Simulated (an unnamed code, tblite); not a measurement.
Cost and result up the ladder for fac-[Mn(NCS)3(NH3)3]- (C₃H₉MnN₆S₃⁻) (22 atoms). Charge -1, multiplicity 2. Geometry: PBE-D4/def2-SVP.

```xyz
22

Mn   -0.182   -0.107    0.118
N    -1.438    1.026    1.015
C    -1.990    2.010    1.430
S    -2.729    3.360    1.986
N     1.302   -1.163   -0.928
H     2.065   -0.703   -1.444
H     0.786   -1.758   -1.596
H     1.729   -1.799   -0.236
N    -1.378   -1.206   -0.897
C    -1.897   -1.790   -1.811
S    -2.592   -2.578   -3.065
N     1.236    1.136    1.041
H     2.015    1.578    0.534
H     1.641    0.566    1.801
H     0.691    1.887    1.496
N     0.268   -1.312    1.537
C     0.905   -1.967    2.318
S     1.789   -2.852    3.374
N    -0.457    1.246   -1.464
H    -1.044    0.741   -2.147
H     0.322    1.677   -1.981
H    -1.041    2.008   -1.083
```

The unnamed code on 2 threads of AMD EPYC 7R13 on a shared host and a share (18 GiB) of an NVIDIA H100 80GB HBM3; xTB runs through tblite. Times are rough, summed over both states, and most runs start from the orbitals of an earlier one. ωB97X-V/def2-TZVP serves as the yardstick here, not as an exact answer. The other state is a quartet at its own geometry, which has other bonds, so the gap mixes isomer and spin.

The xTB rows come from tblite. LC-ωPBE has ω = 0.4 bohr⁻¹. Correlated methods freeze 29 core orbitals; core or outer-core shells of Mn are correlated, in sets that lack core-valence functions. Single mean-field runs in def2-TZVP are fitted with def2-universal-jkfit. In the quartet geometry the species has come apart into loosely held pieces. The name describes the doublet; other states may take another shape.

Run but left out: HF/def2-TZVP, MP2/def2-TZVP (doublet: ⟨S²⟩ 1.19, where a pure state has 0.75).

Correlated methods converge slowly with the basis.

xTB has no spin-polarisation term.

| level | functions | wall time | quartet − doublet (eV) | difference from ωB97X-V/def2-TZVP (eV) | remarks |
| --- | --- | --- | --- | --- | --- |
| GFN2-xTB | 81 | – | 1.04 | 1.65 | – |
| GFN1-xTB | 90 | – | 0.72 | 1.34 | – |
| PBE-D4/def2-TZVP (with forces) | 489 | 12 s | -0.28 | 0.34 | HOMO above zero (quartet) |
| RPA@PBE/def2-TZVP | 489 | 17 s | -0.53 | 0.08 | – |
| r2SCAN-D4/def2-TZVP (with forces) | 489 | 18 s | -0.36 | 0.25 | HOMO above zero (quartet) |
| PBE0-D4/def2-TZVP | 489 | 19 s | -0.68 | -0.07 | – |
| LC-ωPBE/def2-TZVP | 489 | 20 s | -0.65 | -0.04 | – |
| ωB97X-V/def2-TZVP | 489 | 25 s | -0.61 | 0.00 | – |
| r2SCAN0-D4/def2-TZVP | 489 | 31 s | -0.69 | -0.08 | spin-contaminated (⟨S²⟩ 0.91) (doublet) |
